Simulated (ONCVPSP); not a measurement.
Hardness and transferability of assorted potentials

Generated with ld1.x 7.5 (TM, RRKJ, ultrasoft, PAW), atompaw 4.2 or ONCVPSP 4.0.1. The cutoff is in Ry: for ld1.x and atompaw files where the sum of valence levels is converged to 10 mRy in a Bessel basis, for ONCV files where the hardest occupied wave has 1 mHa per electron of residual kinetic energy. The error is the largest all-electron minus pseudo excitation energy over each file’s own four to seven test configurations (ionisations up to +4, promotions, holes and added fractions of an electron), all of which were solved. The labels leave out finer settings (local radius, basis sizes, second energies), which also bear on the numbers. Spin-polarised tests are not counted. The rows are a selection from randomly drawn settings: files with unsolved tests, undetermined cutoffs or missed reference levels are left out.

A true bound ghost makes a file unfit for plane-wave use even where its test errors are small: the radial tests pick states by their node count and pass the ghost by.

```tsv
element	potential	cutoff (Ry)	largest error (meV)	bound ghosts
Be	ONCV, BLYP, scalar-relativistic, rc 0.94/0.94 (sp), local smoothed, core correction no, reference 1s2 2s2, qcut 11.7/8.7, projectors 2/2	115	+5.1	none
Cr	ONCV, PBEsol, scalar-relativistic, rc 2.30/1.10/1.90 (spd), local smoothed, core correction yes, reference 3p6 3d4 4s2, qcut 2.3/13.1/7.8, projectors 2/2/2	91	+161	s
Ge	ONCV, PBEsol, scalar-relativistic, rc 1.00/0.95/0.90 (spd), local smoothed, core correction yes, reference 3s2 3p6 3d10 4s2 4p2, qcut 10.2/14.5/18.8, projectors 2/3/2	265	-3.1	none
Se	ONCV, PW91, scalar-relativistic, rc 0.75/0.90/0.55 (spd), local smoothed, core correction yes, reference 3s2 3p6 3d10 4s2 4p3, qcut 13.6/17.7/15.3, projectors 2/2/2	1188	-7.5	none
Tc	ONCV, PBE, non-relativistic, rc 1.75/2.00/1.95 (spd), local smoothed, core correction yes, reference 4s2 4p6 4d5 5s1 5p1, qcut 8/7.2/8.8, projectors 2/2/2	44	-60	none
W	ONCV, LDA (Perdew-Zunger), scalar-relativistic, rc 1.95/1.90/1.90 (spd), local d, core correction yes, reference 5s2 5p6 5d4 6s1.5 6p0.5, qcut 8.1/5.6/10.1, projectors 2/3/0	38	-15	none
Pa	ONCV, PBEsol, scalar-relativistic, rc 2.20/2.05/4.00/1.45 (spdf), local smoothed, core correction no, reference 5f2 6s2 6p6 6d1 7s1.75, qcut 4.8/4.5/4.1/8, projectors 2/2/2/2	100	-45	s
```

(1) Fill in the row for Se: ONCV, PW91, scalar-relativistic, rc 0.90/0.80/0.95 (spd), local smoothed, core correction yes, reference 3s2 3p6 3d10 4s2 4p4, qcut 17.6/21/15.9, projectors 3/2/2.

Results:

(1) cutoff 246 Ry, largest error -3.7 meV, bound ghosts: none.

Cost: 8 timed runs behind this took 2.4 to 9.1 s of wall time each (median 4.7 s), on one thread (processor not recorded).
